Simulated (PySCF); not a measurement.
Geometry (Å), atoms numbered from 1 in this order:
```xyz
15

O     3.9524    1.5655   -0.7804
C     3.2514    0.6809   -0.3631
O     3.7295   -0.4355    0.2060
C     1.8161    0.6825   -0.4073
C     0.6181    0.7554   -0.5017
C    -0.8301    0.7629   -0.5192
N    -1.3695   -0.3582    0.2123
Si   -2.8417   -1.1496   -0.1847
H     4.6990   -0.4105    0.2166
H    -1.1704    0.6955   -1.5567
H    -1.1723    1.7309   -0.1160
H    -1.0236   -0.3945    1.1584
H    -4.0410   -0.3144   -0.0023
H    -2.7404   -1.5041   -1.6013
H    -2.8819   -2.2990    0.7117
```

PySCF 2.14.0 with density-fitted response routines calculation with GFN2-xTB geometry and GIAO PBE0/pcSseg-1 shieldings; in vacuum, non-relativistic Hamiltonian, one computed conformer, one averaged value for each set of equivalent atoms.

Scale: ¹³C (186.93 ppm), ¹H (31.72 ppm), ²⁹Si (349.16 ppm) vs TMS; ¹⁷O (336.08 ppm) vs H2O; NH3 for ¹⁵N (267.73 ppm) (reference shieldings calculated alike).

```json
{"atoms": "C6", "nucleus": "¹³C", "count": "1", "δ (ppm)": "37.3"}
{"atoms": "C4", "nucleus": "¹³C", "count": "1", "δ (ppm)": "?"}
{"atoms": "H10/H11", "nucleus": "¹H", "count": "2", "δ (ppm)": "?"}
{"atoms": "N7", "nucleus": "¹⁵N", "count": "1", "δ (ppm)": "19.1"}
{"atoms": "O1", "nucleus": "¹⁷O", "count": "1", "δ (ppm)": "451.7"}
{"atoms": "C5", "nucleus": "¹³C", "count": "1", "δ (ppm)": "?"}
{"atoms": "C2", "nucleus": "¹³C", "count": "1", "δ (ppm)": "157.9"}
{"atoms": "H12", "nucleus": "¹H", "count": "1", "δ (ppm)": "-0.11"}
{"atoms": "O3", "nucleus": "¹⁷O", "count": "1", "δ (ppm)": "216.5"}
{"atoms": "H9", "nucleus": "¹H", "count": "1", "δ (ppm)": "6.23"}
{"atoms": "H13/H14/H15", "nucleus": "¹H", "count": "3", "δ (ppm)": "?"}
{"atoms": "Si8", "nucleus": "²⁹Si", "count": "1", "δ (ppm)": "-55.0"}
```

Fill in the missing shifts.

Answers


- C5: 98.5 ppm, alkyne carbon; the triple bond shields along its axis, which puts it between sp3 and sp2 carbons
- C4: 81.8 ppm, alkyne carbon; sp carbons lie upfield of alkene carbons because the cylindrical π system leaves one tensor component strongly shielded
- H13/H14/H15: 4.69 ppm, hydrogen on a silicon bonded to N
- H10/H11: 3.89 ppm, hydrogen on a propargylic sp3 CH2 bonded to N; its carbon carries N, which withdraws density

The OH or NH signal is concentration- and solvent-dependent in practice; the value given is the gas-phase one. Shifts are as computed. Against solution values, carbons near 30 ppm lie about +3 ppm off and those near 130 ppm about +5 ppm. Of 1309 compounds with measured shifts, 239 miss one by over three times the rms of a fit or turn the order of signals round; such compounds aren't used in these exercises. In solution the two oxygens of a carboxylic acid exchange roles by proton transfer and give one 17O line. Hydrogen bonding in solution shields acid and N–H amide carbonyl oxygens by tens of ppm. Hydrogen bonding in solution deshields acid and N–H amide carbonyl carbons by as much as 10 ppm beyond these values. Unscaled 17O shifts of doubly bonded oxygen tend to come out too high, by tens of ppm or more. Experimental scales use liquid or dissolved standards, which lie at an offset from isolated NH3 (liquid NH3: subtract about 20 ppm) and H2O (liquid H2O: subtract about 36 ppm).

The PBE0/pcSseg-1 NMR shielding run behind this (15 atoms in its input) took 59 s on one thread of Arm Neoverse N1, with a peak memory of 0.77 GiB. The host was shared with other jobs, which can slow a run.
